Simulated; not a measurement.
Basis sets compared for mer-Sm(maa)3 (C15H21O9Sm). The state is a sextet with charge 0. Geometry r2SCAN-D4/def2-SVP. The program on 5 threads of AMD EPYC 7R13 on a shared host and a share (37 GiB) of an NVIDIA H100 80GB HBM3; times are rough, and most runs start from earlier orbitals.

| atom | x (Å) | y (Å) | z (Å) |
| --- | --- | --- | --- |
| C1 | 0.020 | 2.035 | 2.584 |
| C2 | -0.513 | 2.343 | 3.960 |
| C3 | 0.908 | 2.928 | 1.976 |
| C4 | 1.456 | 2.711 | 0.686 |
| C5 | 2.887 | 3.492 | -1.013 |
| C6 | -3.126 | -1.623 | 0.072 |
| C7 | -3.889 | -2.827 | 0.556 |
| C8 | -3.776 | -0.652 | -0.693 |
| C9 | -3.114 | 0.500 | -1.190 |
| C10 | -3.277 | 2.495 | -2.429 |
| C11 | 1.612 | -2.058 | -2.084 |
| C12 | 1.751 | -2.398 | -3.546 |
| C13 | 2.444 | -2.682 | -1.151 |
| C14 | 2.376 | -2.421 | 0.242 |
| C15 | 3.230 | -2.889 | 2.386 |
| O16 | -0.395 | 0.944 | 2.059 |
| O17 | 2.303 | 3.670 | 0.275 |
| O18 | 1.231 | 1.736 | -0.075 |
| O19 | -1.889 | -1.574 | 0.404 |
| O20 | -3.898 | 1.323 | -1.908 |
| O21 | -1.907 | 0.808 | -1.025 |
| O22 | 0.709 | -1.195 | -1.798 |
| O23 | 3.258 | -3.116 | 0.979 |
| O24 | 1.596 | -1.624 | 0.824 |
| Sm25 | -0.109 | -0.191 | 0.089 |
| H26 | -1.612 | 2.408 | 3.912 |
| H27 | -0.278 | 1.504 | 4.633 |
| H28 | -0.110 | 3.275 | 4.377 |
| H29 | 1.213 | 3.835 | 2.499 |
| H30 | 3.531 | 4.365 | -1.172 |
| H31 | 2.112 | 3.443 | -1.794 |
| H32 | 3.482 | 2.567 | -1.052 |
| H33 | -3.409 | -3.739 | 0.165 |
| H34 | -3.818 | -2.880 | 1.654 |
| H35 | -4.945 | -2.813 | 0.257 |
| H36 | -4.833 | -0.763 | -0.936 |
| H37 | -4.061 | 3.028 | -2.980 |
| H38 | -2.447 | 2.234 | -3.104 |
| H39 | -2.883 | 3.126 | -1.619 |
| H40 | 0.791 | -2.791 | -3.915 |
| H41 | 1.952 | -1.475 | -4.113 |
| H42 | 2.546 | -3.129 | -3.742 |
| H43 | 3.187 | -3.408 | -1.483 |
| H44 | 4.003 | -3.541 | 2.809 |
| H45 | 2.245 | -3.142 | 2.806 |
| H46 | 3.449 | -1.836 | 2.620 |

In the def2 sets Sm takes a core potential; there is no spin–orbit coupling. Single mean-field runs in def2-SVP, def2-TZVP are fitted with def2-universal-jkfit. With an open 4f shell the SCF may have ended on a state above the lowest.

| level | functions | energy (Eh) | HOMO (eV) | LUMO (eV) | wall time |
| --- | --- | --- | --- | --- | --- |
| PBE-D4/def2-SVP | 518 | -1917.2531 | -5.00 | -4.43 | 28 s |
| PBE0-D4/def2-SVP | 518 | -1917.2262 | -6.22 | -2.63 | 45 s |

(1) Estimate the rows for PBE-D4/def2-TZVP (with forces), PBE0-D4/def2-TZVP.

## Answers

(1) 
| level | functions | energy (Eh) | HOMO (eV) | LUMO (eV) | wall time |
| --- | --- | --- | --- | --- | --- |
| PBE-D4/def2-TZVP (with forces) | 962 | -1918.6835 | -5.11 | -4.52 | 45 s |
| PBE0-D4/def2-TZVP | 962 | -1918.6435 | -6.31 | -2.53 | 57 s |
